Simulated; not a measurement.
Consider the cleavage of the Si–Si bond: `F[SiH]([SiH3])C[SiH3]` + `[CH3][AlH][TeH]` → `[CH3][AlH][Te][SiH3]` + `F[SiH2]C[SiH3]`.

Program: an electronic-structure code. Geometries: PBE0-D4/def2-TZVP. ΔE: electronic, gas phase. CBS: MP2 limit from def2 TZ/QZ plus the TZ coupled-cluster correction, frozen cores. DFT in def2-TZVPP. B3LYP here is the variant with VWN-RPA as its local correlation; programs differ in this. def2 core potentials past Kr. For Te outer-core shells are correlated without core-valence functions, which leaves a few kJ/mol of doubt a bond. One conformer a species, not always the lowest.

`F[SiH]([SiH3])C[SiH3]`:

Z-matrix (Å, degrees):
```
Si
Si 1 2.346
C 1 1.859 2 112.5
F 1 1.610 2 108.3 3 120.6
H 1 1.488 2 110.5 3 -122.7
H 2 1.489 1 109.3 3 70.0
H 2 1.488 1 110.6 3 -49.5
H 2 1.487 1 110.4 3 -170.3
Si 3 1.876 1 114.4 2 -55.6
H 3 1.095 1 109.0 2 65.5
H 3 1.096 1 108.7 2 -177.6
H 9 1.487 3 110.5 1 -51.7
H 9 1.486 3 110.7 1 -172.2
H 9 1.487 3 109.8 1 67.8
```

`[CH3][AlH][TeH]`:

```xyz
8

C    -1.127   -0.855    0.319
Al    0.581   -0.044   -0.147
Te    0.724    2.481   -0.276
H    -1.464   -1.523   -0.481
H    -1.914   -0.120    0.499
H    -1.025   -1.469    1.220
H     1.896   -0.874   -0.453
H     2.329    2.404   -0.680
```

`[CH3][AlH][Te][SiH3]`:

```xyz
11

C    -1.679   -0.551   -0.008
Al   -0.321   -1.163   -1.262
Te    2.071   -0.335   -1.204
Si    1.666    1.165    0.748
H    -2.480   -0.038   -0.550
H    -2.138   -1.410    0.493
H    -1.306    0.129    0.760
H    -0.629   -2.219   -2.403
H     1.218    0.394    1.935
H     2.954    1.834    1.058
H     0.643    2.194    0.433
```

`F[SiH2]C[SiH3]`:

Z-matrix (Å, degrees):
```
Si
C 1 1.854
F 1 1.604 2 109.3
H 1 1.484 2 112.0 3 118.5
H 1 1.484 2 110.7 3 -118.3
Si 2 1.877 1 115.3 3 53.0
H 2 1.097 1 107.4 3 173.8
H 2 1.095 1 109.5 3 -70.4
H 6 1.488 2 109.9 1 52.6
H 6 1.485 2 110.5 1 -67.5
H 6 1.487 2 110.3 1 172.2
```

(1) Is it downhill or uphill in electronic energy at CCSD(T)/CBS, and by how much? (Best estimate.)

(2) What do these levels give: PBE-D4, B3LYP-D4, ωB97X-V, B2PLYP, PBE, r2SCAN, HF/def2-TZVPP, SCS-MP2/def2-TZVPP, CCSD/def2-TZVPP, HF/def2-QZVPP, MP2/CBS(def2), CCSD/CBS(def2)? (Estimate.)

Largest T1 diagnostic among the species: 0.012.

Answers

(1) Computed: Downhill: ΔE = -70.5 kJ/mol.

(2) The calculation gave: PBE-D4 -55.9, B3LYP-D4 -63.2, ωB97X-V -63.4, B2PLYP -68.5, PBE -55.4, r2SCAN -64.0, HF/def2-TZVPP -75.5, SCS-MP2/def2-TZVPP -77.1, CCSD/def2-TZVPP -66.1, HF/def2-QZVPP -75.8, MP2/CBS(def2) -84.8, CCSD/CBS(def2) -70.5 kJ/mol.

From PBE to PBE0 (25 % exact exchange), in def2-TZVPP and without D4, ΔE moves by −6.1 kJ/mol.

Wall times of runs on species here (8 to 14 atoms): PBE-D4/def2-TZVPP single point (4 runs), 2 to 3.3 s each on 2 to 4 threads, plus one NVIDIA H100 GPU for one of the runs; B3LYP-D4/def2-TZVPP single point (4 runs), 2.7 to 8 s each on 2 to 4 threads, plus one NVIDIA H100 GPU for one of the runs; PBE0-D4/def2-TZVP relaxation (4 runs), 18 to 38 s each on 2 to 4 threads, plus one NVIDIA H100 GPU for one of the runs; PBE0-D4/def2-TZVP vibrational analysis, 1.9 min on 2 threads. They ran on various AMD EPYC and Arm Neoverse processors. The hosts and some GPUs were shared, so the times are rough. The program was a development build.
